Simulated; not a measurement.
Reactions of `FC1([SiH3])COC1`.

Gas-phase electronic energies from the program, PBE0-D4/def2-TZVP geometries. CBS: MP2 limit from def2 TZ/QZ plus the TZ coupled-cluster correction, frozen cores. This one scheme is used for every species. Double bonds are as drawn, so ΔE can hold a change between cis and trans. DFT in def2-TZVPP. B3LYP here is the variant with VWN-RPA as its local correlation; programs differ in this. def2 core potentials past Kr. For Br, Cd, Ga outer-core shells are correlated without core-valence functions, which leaves a few kJ/mol of doubt a bond. Scalar relativity is left out up to krypton. One conformer a species, not always the lowest.

| reaction | CCSD(T)/CBS(def2) (kcal/mol) |
| --- | --- |
| `FC1([SiH3])COC1` + `[OH][Cd][Br]` → `[SiH3][O][Cd][Br]` + `FC1COC1` | ? |
| `FC1([SiH3])COC1` + `[OH][Al]([SH])[Cl]` → `[SiH3][O][Al]([SH])[Cl]` + `FC1COC1` | -30.3 |
| `FC1([SiH3])COC1` + HCl → `FC1(Cl)COC1` + SiH₄ | 7.8 |
| `FC1([SiH3])COC1` → `C=C[Si](C)(O)F` | ? |
| `FC1([SiH3])COC1` + `OCO[SiH2]O` → `O[SiH2]OC[SiH3]` + `OC1(F)COC1` | 2.4 |
| `FC1([SiH3])COC1` + `N=[C](O)[GaH2]` → `O/[C]([GaH2])=N/[SiH3]` + `FC1COC1` | -19.7 |
| `FC1([SiH3])COC1` → `C=C(F)O[SiH2]C` | ? |
| `FC1([SiH3])COC1` + H₂ → `FC1COC1` + SiH₄ | -9.5 |
| `FC1([SiH3])COC1` + `CS[SiH2]O` → `CS[SiH2][SiH3]` + `OC1(F)COC1` | 30.7 |
| `FC1([SiH3])COC1` → `C/C([SiH3])=C(/O)F` | -25.7 |

(1) Fill in the missing values. (An estimate is asked.)

Largest T1 diagnostic: 0.015, for `O/[C]([GaH2])=N/[SiH3]`.

Results:

(1) Computed: `FC1([SiH3])COC1` + `[OH][Cd][Br]` → `[SiH3][O][Cd][Br]` + `FC1COC1`: -29.9 kcal/mol; `FC1([SiH3])COC1` → `C=C[Si](C)(O)F`: -124.8 kcal/mol; `FC1([SiH3])COC1` → `C=C(F)O[SiH2]C`: -55.5 kcal/mol.

Wall times of runs on species here (2 to 13 atoms): PBE0-D4/def2-TZVPP single point (20 runs), 0.05 to 4.5 s each on 2 to 4 threads, plus one NVIDIA H100 GPU for 4 of the runs; CCSD(T)/def2-TZVPP single point (20 runs), 0.1 s to 4.7 min each on 2 to 4 threads, plus one NVIDIA H100 GPU for 4 of the runs. They ran on various AMD EPYC and Arm Neoverse processors (where recorded). Some hosts and some GPUs were shared, so the times are rough. The program was a development build.
